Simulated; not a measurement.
`B[CH2][Al]([CH3])[CH3]` + H₂Te → `[CH3][Al]([CH3])[TeH]` + `BC`  (ligand exchange at the Al–C bond)

Gas-phase electronic energies from the program, PBE0-D4/def2-TZVP geometries. CBS: MP2 limit from def2 TZ/QZ plus the TZ coupled-cluster correction, frozen cores. This one scheme is used for every species. DFT in def2-TZVPP. Elements past krypton have def2 core potentials. For Te outer-core shells are correlated without core-valence functions, which leaves a few kJ/mol of doubt a bond. Each species was taken in one conformer, which may not be the lowest.

```tsv
level	ΔE (kJ/mol)
PBE	-83.6
MP2/CBS(def2)	-99.2
```

(1) What does CCSD(T)/CBS give? (Best estimate.)

Largest T1 diagnostic among the species: 0.011.

## Answers

(1) Computed: -92.2 kJ/mol. The listed levels differ from it by 8.6, -7.0 kJ/mol.

In def2-TZVPP, CCSD(T) changes the Hartree–Fock value by +22.0 kJ/mol (the triples alone add +2.4 kJ/mol) and MP2 changes it by +15.1 kJ/mol. From PBE to PBE0 (25 % exact exchange), in def2-TZVPP and without D4, ΔE moves by −6.2 kJ/mol.

CCSD(T)/CBS has its own doubt, a few kJ/mol and more with outer-core shells, so smaller differences from it don't rank the levels.

Wall times of runs on species here (3 to 15 atoms): PBE0-D4/def2-TZVPP single point (4 runs), 0.25 to 4.1 s each; CCSD(T)/def2-TZVPP single point (4 runs), 0.75 s to 16 min each. They ran on 2 to 4 threads of Arm Neoverse V1 (where recorded). Some hosts were shared with other jobs. The program was a development build.
